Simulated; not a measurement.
Q: Coulomb parameter of the 6d shell of the hassium ion Hs2+ in the model configuration [Rn] 5f14 6d4 7s1 7p1, as a second difference U = [E(n + 0.5) + E(n - 0.5) - 2 E(n)] / (0.5)^2 with all orbitals relaxed. "Bare": the charge of the atom changes with n. "Screened": the 7p shell takes up the change at fixed total charge, which measures U(6d,6d) + U(7p,7p) - 2 U(6d,7p). Method: scalar-relativistic Kohn-Sham, PBE, spin-unpolarised, spherical densities, finite nucleus; Fermi nuclear charge, rms radius 5.97 fm (estimated from 0.836 A^(1/3) + 0.57 fm); computed with a radial shooting solver on a logarithmic mesh with Libxc functionals. Estimate both.

A: U(bare) = 10.656 eV, U(screened by 7p) = 1.543 eV, against the Slater integral F0(6d,6d) = 13.385 eV with frozen orbitals.

Time and hardware: 5 timed runs behind this needed 0.18 to 0.19 s of wall time each (median 0.19 s), on one thread (processor not recorded).
